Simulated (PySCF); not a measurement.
Isomers of C5H6FP, one GFN2-xTB conformer each. Single-point energies are computed at PBE0/pcSseg-1 (PySCF, gas phase, no added dispersion term), electronic only.

| SMILES | GFN2-xTB relative energy (kJ/mol) |
| --- | --- |
| C#CC/P=C(/C)F | 177.9 |
| C=CCP1C=C1F | 228.1 |
| Cc1cc[pH]c1F | 0.0 |
| FC1=CP1C1CC1 | 206.3 |

Conformers: `[CH:1]#[C:2][CH2:3]/[P:4]=[C:5](/[CH3:6])[F:7]` with C2–C3–P4–C5 75°; `[CH2:1]=[CH:2][CH2:3][P:4]1[CH:5]=[C:6]1[F:7]` with C1–C2–C3–P4 103°, C2–C3–P4–C5 -35°; `[F:1][C:2]1=[CH:3][P:4]1[CH:5]1[CH2:6][CH2:7]1` with C3–P4–C5–C6 -167°.

Problem. What does PBE0/pcSseg-1 give for the same structures?

Solution. 
```csv
SMILES,PBE0/pcSseg-1 E (Eh),PBE0/pcSseg-1 (kJ/mol),GFN2-xTB (kJ/mol),point group
Cc1cc[pH]c1F,-634.79030,0.0,0.0,–
C#CC/P=C(/C)F,-634.72441,173.0,177.9,C1
C=CCP1C=C1F,-634.71593,195.3,228.1,C1
FC1=CP1C1CC1,-634.71411,200.0,206.3,C1
```

Both levels put the same isomer lowest; measured from each level's own lowest isomer, the values differ by up to 32.8 kJ/mol (C=CCP1C=C1F: 228.1 against 195.3). As drawn, the highest has a three-membered ring, which the lowest lacks. Neighbours about 10 kJ/mol apart or less (C=CCP1C=C1F and FC1=CP1C1CC1) can change places with a better method, another conformer or zero-point energy.

Problem. Which frontier levels, dipoles and rotational constants go with these structures?

Solution. 
```tsv
SMILES	HOMO (eV, PBE0/pcSseg-1)	LUMO (eV)	dipole (D)	A, B, C (MHz)
Cc1cc[pH]c1F	-6.54	-1.10	1.83	3203, 2264, 1351
C#CC/P=C(/C)F	-6.95	-1.42	1.31	3642, 1482, 1234
C=CCP1C=C1F	-6.71	-0.29	1.29	2922, 1796, 1390
FC1=CP1C1CC1	-6.83	-0.20	1.58	5061, 1278, 1157
```

Time and hardware: 4 timed runs behind this (PBE0/pcSseg-1 NMR shielding; inputs of 13 atoms) needed 13 to 34 s of wall time each, on one thread of Arm Neoverse N1 or Arm Neoverse V2 (where recorded). Some hosts were shared with other jobs, which can slow a run.
